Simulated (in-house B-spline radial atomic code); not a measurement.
Ra. Computed with a B-spline radial atomic code. Model: all-electron spherical atom, spin shells full or empty, radial basis limit, no spin-orbit coupling, Breit or QED, empty-state partial waves extrapolated as (l+1/2)^-4, RPA, G0W0 and static COHSEX of the highest shell as one setting changes (uncorrelated shells keep exact exchange).

Empty levels are discrete states of a finite basis, so the steps are uneven.

Without the two-electron picture change, core correlation of heavy ions comes too large.

Given: element Ra; charge 0; filled core Rn; hamiltonian one-electron scalar X2C; mean-field start PBE0; highest l of empty states 9; nuclear rms radius 5.7211 fm; lowest nl shells left uncorrelated 14; highest mean-field shell 7s; box radius 40 bohr.

Shell: 7s 1 1 (electrons up and down).

| highest empty level kept (hartree) | RPA correlation energy (hartree) | G0W0 level (eV) | G0W0 minus most complete (meV) | COHSEX level (eV) | linearised minus solved G0W0 (meV) |
| --- | --- | --- | --- | --- | --- |
| 1 | -0.18248 | -5.1833 | 143.5 | -6.2174 | -3.7 |
| 2 | -0.2242 | -5.2668 | 60 | -6.4197 | -5 |
| 3.5 | -0.24638 | -5.2943 | 32.5 | -6.4941 | -5.4 |
| 6 | -0.26474 | -5.3135 | 13.3 | -6.5539 | -5.7 |
| 10 | -0.27361 | -5.3222 | 4.6 | -6.5813 | -5.9 |
| 18 | -0.27872 | -5.3251 | 1.7 | -6.5908 | -5.9 |
| 30 | -0.27996 | -5.3264 | 0.4 | -6.5946 | -6 |
| 60 | -0.28021 | -5.3267 | 0.1 | -6.5961 | -6 |
| 120 | ? | ? | ? | ? | ? |
| 250 | ? | ? | ? | ? | ? |
| 600 | -0.2803 | -5.3268 | 0 | -6.5965 | -6 |
| 2000 | -0.2803 | -5.3268 | 0 | -6.5966 | -6 |

Q: What follows for highest empty level kept = 250?

A: RPA correlation energy -0.2803 hartree; G0W0 level -5.3268 eV; G0W0 minus most complete 0 meV; COHSEX level -6.5965 eV; linearised minus solved G0W0 -6 meV.

Q: What follows for highest empty level kept = 120?

A: RPA correlation energy -0.28028 hartree; G0W0 level -5.3268 eV; G0W0 minus most complete 0 meV; COHSEX level -6.5964 eV; linearised minus solved G0W0 -6 meV.

Timing: 12 timed runs behind this needed 1.1 to 1.3 s of wall time each (median 1.3 s), on one thread of Arm Neoverse V1. The hosts were shared with other jobs.
